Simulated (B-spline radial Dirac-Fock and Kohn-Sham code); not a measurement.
**Subshell cross sections of Te³⁺, photon energy 12000 eV**

System: tellurium as Te³⁺, configuration 1s2 2s2 2p6 3s2 3p6 3d10 4s2 4p6 4d10 5s2 5p1.

Input of the calculation (task.json; shells as n, l, electrons):

```json
{"items": [{
  "Z": 52,
  "q": 3,
  "cfg": [[1, 0, 2], [2, 0, 2], [2, 1, 6], [3, 0, 2], [3, 1, 6], [3, 2, 10], [4, 0, 2], [4, 1, 6], [4, 2, 10], [5, 0, 2], [5, 1, 1]],
  "A": 130,
  "rrms": 4.7423,
  "do": ["binding", "quiet", "photo", "scan"],
  "hv": [21.22, 43.1, 100, 104.0, 150, 163.0, 600, 1253.6, 1840.0, 6220.0, 8047.8, 12000, 15000, 16200.0, 35900.0, 39500.0]
}]}
```

Launch: `python xray_run.py task.json out`

Calculated with a radial atomic solver, using Dirac-Hartree-Slater photoionisation with all multipoles and Dirac-Fock thresholds. The asymmetry parameter β is from the dipole term alone. Kinetic energies are from the vacuum level. Open shells are spread statistically over j, without multiplet splitting.

```tsv
subshell	electrons	binding (eV)	kinetic (eV)	σ (kb)	β
2s	2	4988.6	7011.4	5.03	1.99
2p1/2	2	4656.0	7344.0	3.92	1.34
2p3/2	4	4385.1	7614.9	6.50	1.40
3s	2	1052.5	10947.5	1.01	1.99
3p1/2	2	915.6	11084.4	0.646	1.27
3p3/2	4	864.0	11136.0	1.08	1.32
3d3/2	4	625.2	11374.8	0.153	0.71
3d5/2	6	614.8	11385.2	0.208	0.67
4s	2	220.1	11779.9	0.215	1.99
4p1/2	2	171.1	11828.9	0.123	1.25
4p3/2	4	161.4	11838.6	0.205	1.30
4d3/2	4	81.92	11918.1	0.0245	0.68
4d5/2	6	80.46	11919.5	0.0331	0.64
5s	2	46.12	11953.9	0.0350	1.99
5p1/2	0.33	36.81	11963.2	0.00285	1.25
5p3/2	0.67	35.66	11964.3	0.00478	1.30
```

Branching ratios of the spin-orbit partners (statistical value in brackets): 2p 1.66 (2.00), 3p 1.68 (2.00), 3d 1.36 (1.50), 4p 1.67 (2.00), 4d 1.35 (1.50), 5p 1.68 (2.00).
